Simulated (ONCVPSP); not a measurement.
**Cr (Z = 24): excitation energies, all-electron against ONCV**

chromium, optimised norm-conserving Vanderbilt (ONCV), made with ONCVPSP 4.0.1 (Wu-Cohen, scalar-relativistic). Core [Ne], reference 3s2 3p6 3d5 4s1. Waves: 3s+4s: rc 1.60 bohr, ncon 5, nbas 10, qcut 5.8 1/bohr, 2 projectors; 3p: rc 1.15 bohr, ncon 4, nbas 9, qcut 9.9 1/bohr, 1 projector; 3d: rc 1.15 bohr, ncon 4, nbas 8, qcut 13.8 1/bohr, local. Local part: the d channel. Core correction: none.

Energies are relative to the spin-unpolarised reference configuration 3s2 3p6 3d5 4s1; without spin polarisation the order of configurations can differ from experiment. Not all tests gave a result: 1 of 4 tests not solved or not reliable.

```json
{"valence configuration": "3s2 3p6 3d5 4s0", "charge": "+1", "ΔE all-electron (eV)": "6.842", "error AE − PS (meV)": "+1.0"}
{"valence configuration": "3s2 3p6 3d4 4s0", "charge": "+2", "ΔE all-electron (eV)": "22.859", "error AE − PS (meV)": "-3.0"}
{"valence configuration": "3s2 3p5 3d5 4s1", "charge": "+1", "ΔE all-electron (eV)": "51.449", "error AE − PS (meV)": "-0.2"}
```

Levels in the configuration 3s2 3p5 3d5 4s1:

```
level  all-electron (eV)  pseudo (eV)
   3s            -86.984      -87.047
   3p            -58.373      -58.351
   3d            -14.786      -14.807
   4s            -11.565      -11.563
```

Cost: the ONCVPSP run behind this needed 2.8 s (wall time) on one thread (processor not recorded).
